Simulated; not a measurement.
`O[CH2][Al]([F])[Cl]` + H₂Se → `[F][Al]([Cl])[SeH]` + CH₃OH  (ligand exchange at the Al–C bond)

Calculated with an electronic-structure code (gas phase, PBE0-D4/def2-TZVP geometries, no zero-point term in ΔE). CCSD(T)/CBS adds triple-zeta CCSD(T) − MP2 to the extrapolated MP2 energy (def2 sets, frozen cores). This one scheme is used for every species. Functionals use def2-TZVPP. For Se outer-core shells are correlated without core-valence functions, which leaves a few kJ/mol of doubt a bond. Scalar relativity is left out up to krypton. Each species was taken in one conformer, which may not be the lowest.

| level | ΔE (kJ/mol) | difference from CCSD(T)/CBS |
| --- | --- | --- |
| PBE-D4 | -126.9 | 12.2 |
| r2SCANh-D4 | -137.2 | 1.9 |
| ωB97M-V | -129.8 | 9.3 |
| revPBE | -129.0 | 10.1 |
| BLYP | -124.4 | 14.7 |
| CAM-B3LYP | -129.5 | 9.6 |
| RPA@PBE/def2-TZVPP | -131.8 | 7.3 |
| CCSD(T)/def2-TZVPP | -135.8 | 3.3 |
| MP2/def2-QZVPP | -143.5 | -4.4 |
| HF/CBS(def2) | -148.9 | -9.8 |
| CCSD(T)/CBS | -139.1 | 0 |

Largest T1 diagnostic among the species: 0.011.

From PBE to PBE0 (25 % exact exchange), in def2-TZVPP and without D4, ΔE moves by −7.7 kJ/mol. At CCSD(T), def2-SVP lies +3.7 kJ/mol from the extrapolated value and def2-TZVPP +3.3 kJ/mol.

CCSD(T)/CBS has its own doubt, a few kJ/mol and more with outer-core shells, so smaller differences from it don't rank the levels.

Wall times of runs on species here (3 to 8 atoms): CCSD(T)/def2-SVP single point (4 runs), 0.51 to 5.5 s each; r2SCANh-D4/def2-TZVPP single point (4 runs), 1.2 to 8.5 s each; MP2/def2-QZVPP single point (2 runs), 17 to 27 s each; PBE0-D4/def2-TZVP vibrational analysis (4 runs), 4.5 s to 2.9 min each. They ran on 2 threads of AMD EPYC 7R13 or Arm Neoverse V1 (where recorded). Some hosts were shared with other jobs. The program was a development build.
